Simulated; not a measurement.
Two structures of C₂H₆FSi, doublet, reached by relaxing down either side of one saddle point (PBE0-D4/def2-TZVP). Energies are electronic, without zero-point energy. Basis: def2-TZVPP and def2-QZVPP; cores frozen in the correlated methods; orbitals are unrestricted. Extrapolation: Hartree–Fock as exp(−7.88 √X), correlation as X^−2.97. First:

```
10
angstrom
H 1.2926 -0.2190 1.0556
Si 1.8471 -1.0886 -0.0061
F 0.8190 -1.1036 -1.2366
C -1.4336 1.2328 0.7989
C -1.8423 0.8914 -0.3890
H 2.0021 -2.4811 0.4769
H 3.1420 -0.5626 -0.4991
H -1.7718 1.8424 1.6240
H -1.2663 0.2296 -1.0314
H -2.7888 1.2588 -0.7932
```

Second:

H1  (-0.264, 0.758, 1.212)
Si2  (2.057, -1.237, -0.053)
F3  (1.029, -1.250, -1.286)
C4  (-1.213, 1.133, 0.840)
C5  (-1.668, 0.804, -0.358)
H6  (2.204, -2.637, 0.432)
H7  (3.351, -0.688, -0.545)
H8  (-1.767, 1.791, 1.502)
H9  (-1.112, 0.146, -1.017)
H10  (-2.616, 1.180, -0.726)
(Å)

Task: Which bonds change from the first to the second?

Result: SiH₃F ([F][SiH3]) + C₂H₃ ([CH][CH2]) → SiH₂F ([F][SiH2]) + C₂H₄ (C=C); bonds formed: H1–C4; bonds broken: H1–Si2.

Task: Give the saddle point's structure and its height above each. (Judge from chemistry; the value comes from the calculation.)

Result: The calculation gives: 7.16 kcal/mol above the first and 26.04 kcal/mol above the second (CCSD(T) at an estimated basis limit (MP2 extrapolated from triple and quadruple zeta, plus CCSD(T) − MP2 in triple zeta)).
H1  (0.449, 0.007, 0.545)
Si2  (1.585, -0.937, -0.003)
F3  (1.111, -1.404, -1.464)
C4  (-0.951, 0.897, 0.686)
C5  (-1.704, 0.821, -0.381)
H6  (1.753, -2.152, 0.835)
H7  (2.881, -0.225, -0.148)
H8  (-1.053, 1.418, 1.629)
H9  (-1.415, 0.228, -1.246)
H10  (-2.657, 1.347, -0.452)
(Å)

No T1 diagnostic of these runs exceeds 0.031. ⟨S²⟩ of the unrestricted Hartree–Fock references: 0.75 to 0.96 (a pure state has 0.75). The unrestricted reference is spin-contaminated, which hurts MP2 most. The start structure is not quite a true minimum (one mode of 41i cm⁻¹). The end structure is not quite a true minimum (one mode of 34i cm⁻¹).

Radical steps of this kind take place in plasma deposition and etching.

Labels in which every atom is bracketed show which atoms are joined, not bond orders.

For scale, one of the runs: CCSD(T)/def2-TZVPP, 219 basis functions, launched by `dft run in.yaml --threads 8 --pin off --events-out ev --progress --plain --max-ram 19148MiB`. Time: 41 s of wall clock on 8 CPU threads of an AMD EPYC 9R45; the host was shared. Peak host memory: 9 GiB.
